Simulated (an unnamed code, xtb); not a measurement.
One start, two levels: InI3, start shape: T-shaped.

```xyz
4

In     0.0363    -0.5056     0.4641
I      0.8858     1.2952     2.3597
I     -0.8133    -2.3065    -1.4315
I     -0.1088     1.5169    -1.3923
```
Charge 0, spin multiplicity 1.

With GFN2-xTB in xtb the first stationary point (minimum) lies 25.1 kcal/mol below the start; the intended bonds are there, in a shape that is trigonal planar; point group D3h.

**Question.** What does PBE0-D3(BJ)/def2-TZVP with def2 ECPs, restricted as run in the unnamed code give from the same start?

**Answer.** The same connectivity: the first stationary point (minimum) lies 27.1 kcal/mol below the start; the intended bonds are there, in a shape that is trigonal planar; point group D3h.
Bond lengths (Å): In1–I2 2.638, In1–I3 2.638, In1–I4 2.638; angles (°): I2–In1–I3 120.2, I2–In1–I4 119.9, I3–In1–I4 119.9.  Bonds are judged by distance (1.2 times the sum of covalent radii, 1.32 for bridging hydrogen, 1.5 where pieces are held stiffly; atoms across a flat four-ring of two O, N, S or halogen bridges, and doubly bridged s-block atoms, are not joined).
